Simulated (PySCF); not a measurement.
C3H6FNSi, SMILES C1[SiH2][C@H](F)CN=1. Atoms are numbered in the order given.

```xyz
12

F     -1.4239     0.7010     1.1210
C     -0.9398     0.4972    -0.1839
C     -0.9219    -1.0154    -0.4696
N      0.3528    -1.6688    -0.1534
C      1.3492    -0.8820     0.0222
Si     0.9178     0.9591    -0.1855
H     -1.6072     1.0329    -0.8774
H     -1.1330    -1.2139    -1.5351
H     -1.7248    -1.5015     0.1084
H      2.3255    -1.3401     0.2403
H      1.3074     1.8688     0.9202
H      1.4030     1.4992    -1.4866
```

Geometry optimised at TPSSh-D3(BJ)/def2-SVP. The structure was generated by enumeration; whether it is a known compound was not checked. The values are those of a single conformer.

Method: CAM-B3LYP/def2-TZVP (PySCF).

ESP charges are fitted to the potential on shells at 1.4 to 2.0 van der Waals radii. Atomic charges (e):

| atom | meta-Löwdin | ESP fit | Mulliken | Löwdin | IAO |
|---|---|---|---|---|---|
| F1 | -0.34 | -0.26 | -0.25 | ? | -0.35 |
| C2 | -0.03 | 0.16 | 0.01 | -0.40 | -0.10 |
| C3 | -0.12 | -0.03 | -0.13 | -0.29 | -0.17 |
| N4 | -0.22 | -0.48 | -0.16 | ? | -0.25 |
| C5 | -0.20 | 0.19 | -0.19 | ? | -0.25 |
| Si6 | 0.59 | 0.26 | 0.27 | ? | 0.74 |
| H7 | 0.12 | 0.04 | 0.11 | 0.13 | 0.15 |
| H8 | 0.12 | 0.10 | 0.12 | 0.14 | 0.15 |
| H9 | 0.13 | 0.12 | 0.14 | 0.14 | 0.17 |
| H10 | 0.12 | 0.05 | 0.14 | 0.12 | 0.15 |
| H11 | -0.08 | -0.06 | -0.02 | ? | -0.11 |
| H12 | -0.10 | -0.08 | -0.04 | ? | -0.13 |

Problem. Fill in the missing entries. (Estimate from the structure and the level; the computed values follow.)

Solution. 
- F1, Löwdin: 0.07
- N4, Löwdin: 0.10
- C5, Löwdin: -0.33
- Si6, Löwdin: 0.36
- H11, Löwdin: -0.02
- H12, Löwdin: -0.03

Computed Mayer and Wiberg (Löwdin basis) orders of the bonds:
| bond | Mayer | Wiberg |
|---|---|---|
| F1–C2 | 0.94 | 1.57 |
| C2–C3 | 0.94 | 1.20 |
| C3–N4 | 0.97 | 1.31 |
| N4–C5 | 1.94 | 2.29 |
| C2–Si6 | 0.95 | 1.03 |
| C5–Si6 | 0.95 | 1.07 |
| C2–H7 | 0.96 | 0.86 |
| C3–H8 | 0.95 | 0.85 |
| C3–H9 | 0.96 | 0.85 |
| C5–H10 | 0.94 | 0.88 |
| Si6–H11 | 0.96 | 0.93 |
| Si6–H12 | 0.94 | 0.92 |
